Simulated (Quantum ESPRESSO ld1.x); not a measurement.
Charge is removed step by step from the 4s down level of neutral astatine, starting from [Ar] 3d10 4s(up 1, down 1) 4p6 4d10 4f14 5s2 5p6 5d10 6s2 6p5. Method: scalar-relativistic Kohn-Sham, LDA (Slater exchange, VWN5 correlation), spin-polarised, spherical densities, point nucleus; open shells are filled with parallel spins first; computed with ld1.x of Quantum ESPRESSO 7.5.

removed (e)	E - E(0) (eV)	eigenvalue (eV)	E minus straight line (eV)
0	0.000	-997.93	0.000
0.1	99.826	-1001.2	-1.492
0.2	199.98	-1004.4	-2.658
0.3	300.46	-1007.7	-3.497
0.4	401.26	-1011.0	-4.005
0.5	502.41	-1014.4	-4.181
0.6	603.88	-1017.7	-4.023
0.7	705.69	-1021.1	-3.528
0.8	807.85	-1024.5	-2.693
0.9	910.34	-1027.9	-1.518
1	1013.2	-1031.4	0.000

Removing the whole electron costs 1013.2 eV by Delta-SCF, against 997.93 eV from minus the eigenvalue at the starting occupation. Slater's transition state (half an electron removed) gives 1014.4 eV. Integrating minus the eigenvalue over the occupation (Janak's theorem) gives 1014.5 eV. In this scalar-relativistic scheme the density is built from large components alone, so the theorem holds only approximately. The mean slope of the eigenvalue, de/dn, is 33.5 eV per electron.

Time and hardware: 11 timed runs behind this needed 0.9 to 1 s of wall time each (median 0.97 s), on one thread (processor not recorded).
